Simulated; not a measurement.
Rf II, 103 electrons, occupied as [Rn] 5f14 6d1 7s2.

Calculated with a radial shooting solver on a logarithmic mesh with Libxc functionals: Dirac Kohn-Sham, BLYP, spin-unpolarised, spherical densities, point nucleus; open shells are shared between the two j in proportion to 2j + 1.

Energy parts (hartree):
part                        energy
total                  -38780.3482
kinetic                 52047.7090
electron-nucleus      -104344.1308
Hartree                 14124.3218
exchange-correlation     -608.2482

Orbitals (lengths in bohr, moments of r in powers of bohr; r(max) is where P^2 peaks):
orbital  occ.  eigenvalue (hartree)      <r>      <r^2>    r(max)
1s1/2       2             -5799.233  0.01119  0.0001798  0.006307
2s1/2       2             -1137.939  0.04608   0.002595   0.03963
2p1/2       2             -1100.369  0.03659   0.001733   0.02710
2p3/2       4             -835.3290  0.04863   0.002888   0.03777
3s1/2       2             -298.1779   0.1211    0.01696    0.1130
3p1/2       2             -281.3318   0.1129    0.01505    0.1038
3p3/2       4             -218.3177   0.1344    0.02106    0.1247
3d3/2       4             -193.4423   0.1151    0.01555   0.09487
3d5/2       6             -181.7766   0.1211    0.01710    0.1002
4s1/2       2             -81.44429   0.2607    0.07693    0.2504
4p1/2       2             -73.63803   0.2574    0.07566    0.2456
4p3/2       4             -56.23224   0.2977     0.1007    0.2846
4d3/2       4             -44.41896   0.2904    0.09714    0.2708
4d5/2       6             -41.41838   0.3016     0.1046    0.2813
4f5/2       6             -25.85394   0.2827    0.09261    0.2329
4f7/2       8             -25.00139   0.2880    0.09597    0.2374
5s1/2       2             -19.51333   0.5248     0.3083    0.5054
5p1/2       2             -16.23241   0.5387     0.3264    0.5143
5p3/2       4             -11.56276   0.6223     0.4350    0.5905
5d3/2       4              -6.89136   0.6732     0.5147    0.6197
5d5/2       6              -6.21211   0.7008     0.5579    0.6428
6s1/2       2              -3.13178    1.141      1.456     1.046
6p1/2       2              -2.11773    1.259      1.783     1.125
6p3/2       4              -1.36167    1.533      2.652     1.343
5f5/2       6              -0.98622   0.9288      1.038    0.7355
5f7/2       8              -0.87656   0.9589      1.111    0.7513
7s1/2       2              -0.45718    3.031      10.32     2.643
6d3/2     0.4              -0.36608    2.360      6.560     1.821
6d5/2     0.6              -0.32567    2.539      7.600     1.949

The highest occupied level is 6d5/2 at -8.862 eV. For comparison, the ionisation energy in NIST's Atomic Spectra Database is 14.35 eV (theoretical). In exact Kohn-Sham theory the highest level is minus the ionisation energy, but local and semilocal functionals leave it too shallow, through self-interaction and a potential that decays too fast; potentials with the right tail come closer.

Beside tabulated values, note that spin-unpolarised runs miss the spin-polarisation part of the exchange energy of open shells.

Time and hardware: the calculation behind this took 0.24 s (wall time) on one thread (processor not recorded).
